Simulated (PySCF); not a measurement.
## Telling isomers of C₅H₈NP apart by NMR

- σ from GIAO-PBE0/pcSseg-1
- geometry: GFN2-xTB
- run in PySCF
- no solvent model, relativity neglected, equivalent nuclei averaged, a single conformation

References, each an isolated molecule treated in the same way: 1H, 13C against TMS. Splittings of carbon signals by F and P are missing where no couplings were computed. Where no couplings were computed, multiplicities follow the n + 1 count of equivalent neighbours, and m marks all less simple cases (inequivalent or close neighbours, rings, F or P nearby). Shifts are as computed. Against solution values, carbons near 30 ppm lie about +3 ppm off and those near 130 ppm about +5 ppm. Of 1211 compounds with measured shifts, 218 miss one by over three times the rms of a fit or turn the order of signals round; such compounds aren't used in these exercises. OH and NH positions are gas-phase values without hydrogen bonding to other molecules.

(1) Tabulate the signals of `Cc1cn(C)cp1`, `CCc1[nH]ccp1` and their relative energies.

(2) What is the quickest way to tell Cc1cn(C)cp1 from CCc1[nH]ccp1?

## Answers

(1) 
```json
{"SMILES": "Cc1cn(C)cp1", "carbon types": "1×C 2×CH 2×CH3", "δC": "161.8, 154.3, 131.5, 40.3, 18.3", "δH": "7.77 (m, 1H), 7.14 (m, 1H), 3.86 (s, 3H), 2.61 (m, 3H)", "E rel. (kcal/mol)": "4.4"}
{"SMILES": "CCc1[nH]ccp1", "carbon types": "1×C 2×CH 1×CH2 1×CH3", "δC": "178.4, 134.9, 128.4, 29.7, 22.8", "δH": "8.54 (br s, 1H), 7.41 (m, 1H), 7.20 (m, 1H), 2.97 (m, 2H), 1.29 (t, 3H)", "E rel. (kcal/mol)": "0.0"}
```

Energies are electronic energies at PBE0/pcSseg-1 on these geometries, without zero-point or thermal terms, each for the one conformer computed, which needn't be the lowest.

(2) Both give the same number of carbon signals, but DEPT or the intensities differ. The first has an aromatic CH next to a ring nitrogen at 161.8 ppm, the second an sp3 CH2 on an aromatic ring at 29.7 ppm. Their most deshielded carbons lie at 161.8 and 178.4 ppm.

Run times: of two timed runs behind this (PBE0/pcSseg-1 NMR shielding; inputs of 15 atoms), the shorter needed 17 s of wall time and the longer 72 s, on one thread (processor not recorded).
